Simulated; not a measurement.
Input (RI-MP2/def2-TZVPPD): A basis named .json is the Basis Set Exchange file of that set.

Input:
```yaml
crystal:
  periodic: [false, false, false]
  atoms:
    - {symbol: Se, position_ang: [-0.00000000, -0.00000000, -0.68077172]}
    - {symbol: Cl, position_ang: [0.00000000, 0.00000000, 1.36154344]}
basis:
  gaussian:
    orbitals: def2-TZVPPD.json
    fitting: {mean_field: def2-universal-jkfit, correlation: def2-TZVPPD-RIFIT.json}
magnetization: {spin_polarized: true, initial_magnetization: 1}
correlation: {method: mp2, electrons: outside_noble_gas}
```

Output:

```
WARN dft: RAYON_NUM_THREADS=1 ignored (pool sized by the plan → 1); use --threads N
Functional definition: HF
integrals: 0.04 GiB planned
394 factors; integrals over basis functions are off by at most 1.4e0 eV
314 factors; integrals over basis functions are off by at most 1.2e2 eV
mean field: 0.27 GiB planned
mean field evaluation 1: about -77806.0498 eV, gradient 8.4e0 eV
mean field evaluation 2: about -77806.5625 eV, gradient 4.0e0 eV
mean field evaluation 4: about -77806.6993 eV, gradient 6.1e-1 eV
mean field evaluation 8: about -77806.7114 eV, gradient 2.8e-6 eV
mean field -77806.71143966 eV, -2859.3439061243 hartree, gradient 2.8e-6 eV, S^2 0.763590; 2 other end points of the search recorded, 0 dependent functions left out
19 core orbitals not correlated
reference -77806.71143966 eV, -2859.3439061243 hartree; 7, 6 occupied and 82, 83 virtual orbitals, 314 factors
second order -8.57836120 eV of doubles, -0.00000000 eV of singles
Total energy: -77815.28980086 eV, -2859.6591550838 hartree
```
